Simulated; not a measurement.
CH₇B₅S⁻, that is [closo-1-(SMe)B5H4]2- with one electron fewer. Total charge -1; doublet. Geometry PBE-D4/def2-SVPD, that of the charge -2 singlet.

```xyz
14

B    -0.8960   -0.2069   -1.7164
B    -1.5252    0.0283   -0.0141
B     0.0686    0.3773   -0.4928
B    -1.8696   -1.3508   -0.8888
B    -0.2586   -1.2744   -0.3950
H    -0.9426    0.0818   -2.9167
H    -2.1968    0.6648    0.8036
S     1.4425    1.6063   -0.2187
C     2.0242    1.1736    1.4812
H     1.1944    1.2849    2.2113
H     2.8684    1.8412    1.7730
H     2.3601    0.1155    1.5076
H    -2.7586   -2.1618   -1.1234
H     0.4892   -2.1798   -0.0110
```

(1) Estimate the α-spin orbital energies around the gap (eV) with PBE-D4/def2-TZVPD, PBE0-D4/def2-TZVPD.

Answers

(1) 
| orbital | PBE-D4/def2-TZVPD | PBE0-D4/def2-TZVPD |
| --- | --- | --- |
| HOMO−5 | -3.22 | -4.47 |
| HOMO−4 | -2.70 | -3.91 |
| HOMO−3 | -1.94 | -3.09 |
| HOMO−2 | -1.93 | -3.05 |
| HOMO−1 | -0.74 | -1.79 |
| HOMO | -0.55 | -1.52 |
| LUMO | 2.32 | 2.81 |
| LUMO+1 | 2.93 | 3.39 |
| LUMO+2 | 3.14 | 3.54 |
| LUMO+3 | 3.23 | 3.59 |
| LUMO+4 | 3.41 | 3.91 |
| LUMO+5 | 3.64 | 4.02 |
| β HOMO | -0.39 | -1.30 |
| β LUMO | 0.00 | 0.83 |

Wall time of the runs with 14 atoms in the input: PBE-D4/def2-TZVPD single point, 13 s; PBE0-D4/def2-TZVPD single point, 64 s. They ran on 4 threads of Intel Xeon at 2.7 GHz. Launch command: `dft run in.yaml --threads 4 --pin off --events-out ev --progress --plain --max-ram 4787MiB`. This isn't a like-for-like benchmark. The hosts were shared with other jobs. The program was a development build.
